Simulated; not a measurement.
# A barrier at the coupled-cluster level

Start structure (SnPH6Br, singlet), relaxed at PBE0-D4/def2-TZVP:

```
atom    x (Å)    y (Å)    z (Å)
 Sn1  -0.4956  -0.2387  -1.8943
 Br2   1.7404  -1.0220  -1.1231
  H3  -0.5396  -0.6207  -3.5547
  H4  -1.6549  -1.1101  -1.0118
  H5  -0.5510   1.4369  -1.6272
  H6   1.3220   1.0378   1.9160
  P7   0.0485   0.4215   1.8366
  H8  -0.3764   0.9097   3.1009
  H9   0.5065  -0.8143   2.3574
```

The step: SnH₃Br ([Br][SnH3]) + PH₃ → SnPH₅ ([PH2][SnH3]) + HBr; bonds formed: Sn1–P7, Br2–H6; bonds broken: Sn1–Br2, H6–P7. Computed with an electronic-structure code (basis: def2-TZVPP and def2-QZVPP); correlated methods freeze the cores. Filled d shells of the heavier atoms are correlated. Core potentials replace the inner electrons of the atoms past krypton. The def2 sets are not built for correlating such inner shells, so the correlated values are less sure here. Extrapolation: Hartree–Fock as exp(−7.88 √X), correlation as X^−2.97. Energies below are by CCSD(T) at an estimated basis limit (MP2 extrapolated from triple and quadruple zeta, plus CCSD(T) − MP2 in triple zeta).

Problem. What are the electronic barrier and the energy of the step, from the start structure to the end structure? (To be estimated.)

Solution. The calculation gives: Barrier 136.5 kJ/mol; step energy 70.1 kJ/mol (uphill); reverse barrier, their difference, 66.5 kJ/mol. Barrier and step energy count from the start structure, the reverse barrier from the end structure.

The saddle point: One imaginary mode of 602i cm⁻¹.
```
   pair  start (Å)  saddle (Å)  end (Å)
 Sn1–P7       3.83        2.53     2.51
 Br2–H6       3.70        2.00     1.45
Sn1–Br2       2.49        3.37     5.68
  H6–P7       1.42        1.49     2.37
```

Zero-point energy (harmonic, PBE0-D4): ZPE is 121.7 kJ/mol at the start and 119.1 kJ/mol at the saddle, so the barrier goes from 136.5 to 133.9 kJ/mol.

T1 diagnostic: at most 0.013.

Labels in which every atom is bracketed show which atoms are joined, not bond orders.

For scale, one of the runs: CCSD(T)/def2-TZVPP, 224 basis functions, launched by `dft run in.yaml --threads 8 --pin off --events-out ev --progress --plain --max-ram 19148MiB`. The run took 40 s on 8 CPU threads of an Intel Xeon 6975P-C (shared host), with 4.2 GiB of host memory at its peak.
